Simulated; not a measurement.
Coulomb parameter of the 5f shell of the neptunium ion Np+ in the model configuration [Rn] 5f2.5 6d1 7s1 7p1.5, as a second difference U = [E(n + 0.25) + E(n - 0.25) - 2 E(n)] / (0.25)^2 with all orbitals relaxed. "Bare": the charge of the atom changes with n. "Screened": the 7p shell takes up the change at fixed total charge, which measures U(5f,5f) + U(7p,7p) - 2 U(5f,7p). Calculated with a radial shooting solver on a logarithmic mesh with Libxc functionals: scalar-relativistic Kohn-Sham, BLYP, spin-unpolarised, spherical densities, point nucleus.

case                         configuration  E - E(n) (eV)
start             [Rn] 5f2.5 6d1 7s1 7p1.5          0.000
bare +0.25       [Rn] 5f2.75 6d1 7s1 7p1.5         -4.531
bare -0.25       [Rn] 5f2.25 6d1 7s1 7p1.5          5.308
screened +0.25  [Rn] 5f2.75 6d1 7s1 7p1.25         -2.956
screened -0.25  [Rn] 5f2.25 6d1 7s1 7p1.75          3.301

U(bare) = 12.431 eV, U(screened by 7p) = 5.521 eV, against the Slater integral F0(5f,5f) = 19.343 eV with frozen orbitals.

Run times: 5 timed runs behind this took 0.16 to 0.17 s of wall time each (median 0.16 s), on one thread (processor not recorded).
